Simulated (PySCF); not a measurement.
Run record: EPR job, `F[C@@]1(O[S@@](O[CH]1)=O)C(F)(F)F` [radical].

Computed with UKS B3LYP, pcH-1 on C F H O S, non-relativistic, mean-field spin-orbit, GIAO (PySCF 2.14.0). Geometry: GFN2-xTB. The command runs a driver script over a list of jobs; the input below is this job's line of settings and its coordinates in Å.

Command:
```bash
OMP_NUM_THREADS=1 python probes_run.py task.json out
```

Input:
```
{"job": {"kind": "epr", "basis": "pcH-1"}, "charge": 0, "multiplicity": 2}
O      2.946828     0.764031     1.415303
S      1.759651     0.011817     1.567356
O      1.665303    -1.062239     0.230776
C      0.589957    -0.863408    -0.541300
C     -0.076130     0.431348    -0.242010
F      0.189134     1.390991    -1.225355
C     -1.620582     0.300992    -0.207031
F     -2.239923     1.455395    -0.009290
F     -1.970382    -0.523196     0.790780
F     -2.088914    -0.231158    -1.337432
O      0.395112     0.863814     0.958016
H      0.451144    -1.450814    -1.425840
```

**Question.** What does the run print?

**Answer.** 
```
UKS, coarse grid
  cycle   1  E = -1137.64667005  |g| = 1.13e+00
  cycle   2  E = -1136.32856016  |g| = 2.24e+00
  cycle   3  E = -1137.98926893  |g| = 4.45e-01
  cycle   4  E = -1138.05829642  |g| = 1.24e-01
  cycle   5  E = -1138.06286941  |g| = 3.60e-02
  cycle   6  E = -1138.06329487  |g| = 1.39e-02
  cycle   7  E = -1138.06335426  |g| = 4.29e-03
  cycle   8  E = -1138.06336011  |g| = 2.17e-03
  cycle   9  E = -1138.06336282  |g| = 7.31e-04
UKS, final grid
  cycle   1  E = -1138.06328633  |g| = 1.50e-03
  cycle   2  E = -1138.06328349  |g| = 3.23e-03
  cycle   3  E = -1138.06328707  |g| = 3.32e-04
  cycle   4  E = -1138.06328711  |g| = 5.10e-05
  cycle   5  E = -1138.06328711  |g| = 3.51e-05
  cycle   6  E = -1138.06328711  |g| = 1.68e-05
E = -1138.06328711 Eh   <S^2> = 0.7536 (exact 0.7500)
g shifts (ppm)      1          2          3
  rmc          -219       -219       -219
  gc             17         59         47
  oz_so         -84        540       1868
  total        -286        381       1696
hyperfine (MHz)  atom isotope    a_iso     a_fc   dipolar eigenvalues
    0   17O      -5.27      -5.26     -3.34      0.94      2.40
    1   33S       3.82       3.83     -1.57     -0.58      2.15
    2   17O     -22.52     -22.60    -66.05     31.75     34.30
    3   13C     104.67     104.71    -77.32    -76.36    153.68
    4   13C     -13.05     -13.05     -2.46     -0.10      2.56
    5   19F     236.16     235.41    -98.26    -89.91    188.16
    6   13C      21.89      21.89     -2.42     -1.24      3.66
    7   19F       9.56       9.51     -8.61     -7.89     16.50
    8   19F      21.98      21.94    -11.36    -10.05     21.41
    9   19F       2.60       2.57     -8.02     -0.57      8.59
   10   17O      -2.75      -2.74     -2.99      0.67      2.32
   11    1H     -59.54     -59.56    -35.66     -1.90     37.55
```

rmc, gc and oz_so are the mass-correction, gauge-correction and orbital-Zeeman/spin–orbit parts of the g shift along its three principal axes; a_iso is the isotropic hyperfine coupling and a_fc its Fermi-contact part. The program numbers atoms from 0.

**Question.** Get g_iso from the total shifts.

**Answer.** Their mean is 597 ppm; added to g_e = 2.002319 it gives 2.00292.

In short: ⟨S²⟩ 0.754; g_iso 2.0029.

Isolated species at its GFN2-xTB geometry (one conformer only).

The run took 2.1 min wall (with the writing of density and orbital grids) on an Arm Neoverse V1 with one thread, shared host with 64 logical CPUs at a one-minute load of 17, and the process peaked at 1.2 GiB of memory.
Labels such as C1 count atoms from 1, the log's own numbers from 0.
